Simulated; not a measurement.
Os II, 75 electrons, occupied as [Xe] 4f14 5d6 6s1. All-electron calculation, scalar-relativistic Kohn-Sham, TASK exchange with Perdew-Wang LDA correlation, spin-unpolarised, spherical densities, finite nucleus; meta-GGA in the generalised Kohn-Sham scheme; Fermi nuclear charge, rms radius 5.4126 fm. Program: a radial shooting solver on a logarithmic mesh with Libxc functionals.

Normalised radial functions P(r) = r R(r), r in bohr:

| r | 5s | 4f | 6s |
|---|---|---|---|
| 0.002206 | 0.1251 | 0.0000 | 0.0450 |
| 0.003453 | 0.1615 | 0.0000 | 0.0581 |
| 0.005448 | 0.1936 | 0.0000 | 0.0696 |
| 0.008527 | 0.1996 | 0.0001 | 0.0718 |
| 0.01345 | 0.1449 | 0.0003 | 0.0521 |
| 0.02106 | -0.0013 | 0.0015 | -0.0006 |
| 0.03296 | -0.2119 | 0.0072 | -0.0763 |
| 0.052 | -0.3097 | 0.0317 | -0.1112 |
| 0.08138 | -0.0342 | 0.1170 | -0.0116 |
| 0.1284 | 0.4193 | 0.3576 | 0.1509 |
| 0.201 | 0.1505 | 0.8075 | 0.0501 |
| 0.3171 | -0.6238 | 1.2802 | -0.2236 |
| 0.4963 | -0.0778 | 1.3098 | 0.0023 |
| 0.783 | 1.0847 | 0.8366 | 0.3622 |
| 1.226 | 0.9156 | 0.3314 | -0.0269 |
| 1.934 | 0.2402 | 0.0713 | -0.6280 |
| 3.027 | 0.0200 | 0.0075 | -0.6068 |
| 4.775 | 0.0003 | 0.0002 | -0.2114 |
| 7.474 | 0.0000 | 0.0000 | -0.0259 |

5s: eigenvalue -103.59 eV, 4 radial nodes at r = 0.0210, 0.0840, 0.218, 0.510 bohr, <r> = 1.01 bohr, 90 % of the charge inside 1.45 bohr. 4f: eigenvalue -61.079 eV, 0 radial nodes, <r> = 0.556 bohr, 90 % of the charge inside 0.907 bohr. 6s: eigenvalue -13.051 eV, 5 radial nodes at r = 0.0210, 0.0839, 0.217, 0.495, 1.20 bohr, <r> = 2.70 bohr, 90 % of the charge inside 3.94 bohr.

Timing: the run behind this needed 0.16 s (wall time) on one thread (processor not recorded).
